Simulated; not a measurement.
Species: the barium ion Ba+. Configuration: [Xe] 6s1 (the NIST ground configuration). All-electron calculation, Dirac Kohn-Sham, PBE, spin-unpolarised, spherical densities, point nucleus. Program: a radial shooting solver on a logarithmic mesh with Libxc functionals.

Spin-orbit splittings of the eigenvalues, e(l+1/2) - e(l-1/2), with zeta = 2 splitting/(2l+1) and mean radii in bohr:

shell,occ.,splitting (eV),zeta (eV),<r> j=l-1/2,<r> j=l+1/2
2p,6,381.7,254.5,0.09193,0.09793
3p,6,73.79,49.19,0.2815,0.2934
3d,10,15.73,6.291,0.2644,0.2681
4p,6,15.38,10.25,0.6969,0.7241
4d,10,2.614,1.046,0.7947,0.8046
5p,6,2.086,1.391,1.856,1.938
5d,0,0.1551,0.06204,3.069,3.121
6p,0,0.2248,0.1498,5.286,5.469

The run behind this needed 0.15 s on one thread (processor not recorded).
